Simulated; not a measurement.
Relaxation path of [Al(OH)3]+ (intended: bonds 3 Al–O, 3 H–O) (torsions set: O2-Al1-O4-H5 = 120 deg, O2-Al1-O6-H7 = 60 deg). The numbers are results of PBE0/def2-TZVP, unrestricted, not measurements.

```xyz
7

Al     0.0316    -0.0290     0.0297
O     -1.0505    -1.2873     0.1102
H     -1.9006    -1.4462    -0.2756
O     -0.3178     1.3004    -0.8983
H     -0.4283     2.2300    -0.7483
O      1.4533    -0.0994     0.8790
H      2.2122    -0.6684     0.9035
```
Charge +1, spin multiplicity 2.

Energy above the end point at the optimiser's evaluations (trial steps that it rejected included):

(evaluation, kcal/mol): (1, 9.08); (2, 7.30); (4, 4.15); (5, 2.69); (6, 1.49); (7, 0.67); (9, 0.21); (10, 0.06); (11, 0.02); (12, 0.01); (14, 0.00); (15, 0.00)

Distances along the way (Å):

```json
[
 {"evaluation": "1", "Al1–O6": "1.66", "Al1–O4": "1.66", "Al1–O2": "1.66"},
 {"evaluation": "3", "Al1–O6": "1.69", "Al1–O4": "1.71", "Al1–O2": "1.66"},
 {"evaluation": "6", "Al1–O6": "1.71", "Al1–O4": "1.75", "Al1–O2": "1.61"},
 {"evaluation": "9", "Al1–O6": "1.73", "Al1–O4": "1.73", "Al1–O2": "1.61"},
 {"evaluation": "12", "Al1–O6": "1.73", "Al1–O4": "1.72", "Al1–O2": "1.61"},
 {"evaluation": "15", "Al1–O6": "1.73", "Al1–O4": "1.72", "Al1–O2": "1.62"}
]
```

Outcome: the intended bonds are there; minimum (C1). <S²> = 0.76.
